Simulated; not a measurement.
The numbers below are computed, except where a source is named.
Task: Ac3+, 86 electrons, occupied as [Xe] 4f14 5d10 6s1 6p6 7s1 (not the ground configuration). Code: a radial shooting solver on a logarithmic mesh with Libxc functionals. Model: scalar-relativistic Kohn-Sham, OLYP, spin-polarised, spherical densities, finite nucleus; open shells are filled with parallel spins first (spin-orbit coupling, left out, can overturn this in heavy ions); Fermi nuclear charge, rms radius 5.6697 fm. Some entries of the table are withheld. Estimate them.

orbital  occ.  eigenvalue (Ry)  r(max) (bohr)  <1/r> (bohr^-1)
1s up       1        -7864.960       0.008619            115.7
1s down     1        -7864.954       0.008619            115.7
2s up       1        -1454.557        0.05081            27.25
2s down     1        -1454.553        0.05081            27.25
2p up       3        -1222.769        0.04303            23.16
2p down     3        -1222.766        0.04303            23.16
3s up       1        -364.4884         0.1435            10.07
3s down     1        -364.4847         0.1435            10.07
3p up       3        -299.5308         0.1455            8.910
3p down     3        -299.5271         0.1455            8.910
3d up       5        -240.1437         0.1187            8.300
3d down     5        -240.1402         0.1187            8.300
4s up       1        -92.19272         0.3203            4.383
4s down     1        -92.18738         0.3203            4.383
4p up       3        -70.92513         0.3408            3.886
4p down     3        -70.91901         0.3408            3.886
4d up       5        -48.50115         0.3444            3.510
4d down     5        -48.49415         0.3444            3.510
4f up       7        -24.35642         0.3015            3.159
4f down     7        -24.34920         0.3015            3.159
5s up       1        -21.44509         0.6735            1.946
5s down     1        -21.43429         0.6736            1.946
5p up       3        -15.01106         0.7477            1.683
5p down     3        -14.99733         0.7478            1.684
5d up       5         -8.00741         0.8550            1.379
5d down     5         -7.97703         0.8541            1.383
6s up       1         -4.96653          1.448              (1)
6s down     0         -4.88080          1.449              (2)
6p up       3         -3.36176          1.704           0.6903
6p down     3         -3.28812          1.713           0.6862
7s up       1         -1.64982          3.173           0.3795
7s down     0         -1.63065          3.275           0.3686

Result: 
(1) 6s up <1/r> (bohr^-1): 0.8394
(2) 6s down <1/r> (bohr^-1): 0.8377

Time and hardware: the run behind this took 0.32 s of wall time on one thread (processor not recorded).
